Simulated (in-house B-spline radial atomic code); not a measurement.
Spin-orbit splittings of orbital energies (j = l + 1/2 less j = l - 1/2) and ratios of mean radii (lower j over upper j) along the 61-electron series, configuration [Kr] 4d10 4f14 5s1. Computed with a B-spline radial code for spherical atoms: Dirac-Hartree-Fock, average of the configuration, finite nuclei.

For ions that NIST doesn't list, the configuration is carried over from the isoelectronic series.

```json
{"ion": "Hs47+", "Z": "108", "splitting of 4f (eV)": "31.655", "radius ratio of 4f": "0.98164", "splitting of 4p (eV)": "627.52", "radius ratio of 4p": "0.86304", "splitting of 4d (eV)": "107.94", "radius ratio of 4d": "0.96276"}
{"ion": "Mt48+", "Z": "109", "splitting of 4f (eV)": "33.384", "radius ratio of 4f": "0.98132", "splitting of 4p (eV)": "664.41", "radius ratio of 4p": "0.85975", "splitting of 4d (eV)": "113.33", "radius ratio of 4d": "0.96212"}
{"ion": "Ds49+", "Z": "110", "splitting of 4f (eV)": "35.181", "radius ratio of 4f": "0.98098", "splitting of 4p (eV)": "703.35", "radius ratio of 4p": "0.85636", "splitting of 4d (eV)": "118.93", "radius ratio of 4d": "0.96147"}
{"ion": "Rg50+", "Z": "111", "splitting of 4f (eV)": "37.046", "radius ratio of 4f": "0.98064", "splitting of 4p (eV)": "744.48", "radius ratio of 4p": "0.85287", "splitting of 4d (eV)": "124.73", "radius ratio of 4d": "0.96081"}
{"ion": "Cn51+", "Z": "112", "splitting of 4f (eV)": "38.983", "radius ratio of 4f": "0.9803", "splitting of 4p (eV)": "787.88", "radius ratio of 4p": "0.84928", "splitting of 4d (eV)": "130.75", "radius ratio of 4d": "0.96014"}
{"ion": "Fl53+", "Z": "114", "splitting of 4f (eV)": "43.076", "radius ratio of 4f": "0.9796", "splitting of 4p (eV)": "882.14", "radius ratio of 4p": "0.84178", "splitting of 4d (eV)": "143.45", "radius ratio of 4d": "0.95877"}
{"ion": "Mc54+", "Z": "115", "splitting of 4f (eV)": "45.235", "radius ratio of 4f": "0.97925", "splitting of 4p (eV)": "933.32", "radius ratio of 4p": "0.83787", "splitting of 4d (eV)": "150.14", "radius ratio of 4d": "0.95808"}
{"ion": "Lv55+", "Z": "116", "splitting of 4f (eV)": "47.472", "radius ratio of 4f": "0.97889", "splitting of 4p (eV)": "987.39", "radius ratio of 4p": "0.83383", "splitting of 4d (eV)": "157.07", "radius ratio of 4d": "0.95737"}
{"ion": "Ts56+", "Z": "117", "splitting of 4f (eV)": "49.788", "radius ratio of 4f": "0.97852", "splitting of 4p (eV)": "1044.59", "radius ratio of 4p": "0.82967", "splitting of 4d (eV)": "164.24", "radius ratio of 4d": "0.95666"}
{"ion": "Og57+", "Z": "118", "splitting of 4f (eV)": "52.185", "radius ratio of 4f": "0.97816", "splitting of 4p (eV)": "1105.09", "radius ratio of 4p": "0.82539", "splitting of 4d (eV)": "171.65", "radius ratio of 4d": "0.95593"}
```

Task: With what power of Z does the column «splitting of 4d (eV)» change over this range?

Result: A fit of the logarithm of its size against log Z from Z = 108 to 118 has slope 5.24. An unscreened hydrogenic electron would give 4 at low Z; screening makes the apparent power larger near the neutral end, and relativity raises it again at high Z.

Cost: 10 timed runs behind this needed 0.67 to 1.4 s of wall time each (median 0.89 s), on one thread (processor not recorded).
